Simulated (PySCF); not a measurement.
From one molecule to another.

First species: C11H12.
SMILES: `C=CC1C=CC(C(=CC=1)C)=C`

Second species: C6H9ClO2Si.
Atom-mapped SMILES: `[CH3:1][C:2](=[O:3])[C@@H:4]([CH2:5][SiH3:6])[C:7]([Cl:8])=[C:9]=[O:10]` (hydrogens: H11, H12, H13 on C1; H14 on C4; H15, H16 on C5; H17, H18, H19 on Si6)

Geometry (GFN2-xTB, Å), atoms numbered from 1 in this order:
```xyz
19
C6H9ClO2Si angstrom
C     -1.4583   -1.9132   -0.0325
C     -0.5547   -0.8683   -0.6200
O     -0.1099   -0.9201   -1.7365
C     -0.2642    0.3173    0.3089
C      1.1068    0.9222    0.0187
Si     2.5317   -0.2578    0.4771
C     -1.3644    1.3190    0.0490
Cl    -2.8714    1.1649    0.9380
C     -1.3453    2.2439   -0.8660
O     -1.3246    3.1158   -1.6334
H     -2.3541   -1.4460    0.3715
H     -1.7291   -2.6485   -0.7857
H     -0.9404   -2.4096    0.7867
H     -0.3389   -0.0004    1.3518
H      1.1589    1.1649   -1.0434
H      1.2037    1.8615    0.5651
H      2.4570   -1.4896   -0.3027
H      2.3921   -0.5855    1.9016
H      3.7952    0.4386    0.2443
```

Levels: PBE0/pcSseg-1 for dipole moment, HOMO energy, LUMO energy and HOMO–LUMO gap; GFN2-xTB for rotational constant A and rotational constant C. Geometries: GFN2-xTB. All species are isolated and taken at one optimised geometry, non-relativistic unless stated. Electronic properties by PySCF.

Dipoles, sizes and rotational constants follow the conformer. The torsions of the flexible species, by atom-mapped SMILES:
- `[CH2:1]=[CH:2][C:3]1=[CH:4][CH:5]=[C:6]([CH3:7])[C:8](=[CH2:9])[CH:10]=[CH:11]1`: C1–C2–C3–C4 -169°
- `[CH3:1][C:2](=[O:3])[C@@H:4]([CH2:5][SiH3:6])[C:7]([Cl:8])=[C:9]=[O:10]`: C1–C2–C4–C5 151°, C2–C4–C5–Si6 -68°, C2–C4–C7–Cl8 86°

(1) Which has the higher dipole moment?

(2) Which has the higher HOMO energy?

(3) Which has the higher rotational constant C?

(4) Which has the higher rotational constant A?

(5) Which of the two has the higher HOMO–LUMO gap, and by how much?

(6) Which of the two has the higher LUMO energy, and by how much?

## Answers

(1) The second: 2.50 D against 0.64 D, a difference of 1.86 D.

(2) The first: -5.65 eV against -6.84 eV, a difference of 1.19 eV.

(3) The first: 0.587 GHz against 0.547 GHz, a difference of 0.040 GHz.

(4) The first: 2.377 GHz against 1.208 GHz, a difference of 1.169 GHz.

(5) The second: 4.52 eV against 4.00 eV, a difference of 0.52 eV.

(6) The first: -1.65 eV against -2.32 eV, a difference of 0.67 eV.

On the first: In atomic units the dipole is 0.25 e·bohr (1 au = 2.5417 D). A dipole of 0.64 D is allowed in C1, and pure rotational transitions are dipole-allowed.

On the second: The dipole matches unit charges of opposite sign 0.52 Å apart (1 e·Å = 4.8032 D).

Run times: of two timed runs behind this (PBE0/pcSseg-1 NMR shielding; inputs of 19 to 23 atoms), the shorter took 62 s of wall time and the longer 1.7 min, on one thread of Arm Neoverse V1 (where recorded). Some hosts were shared, so the times are rough.
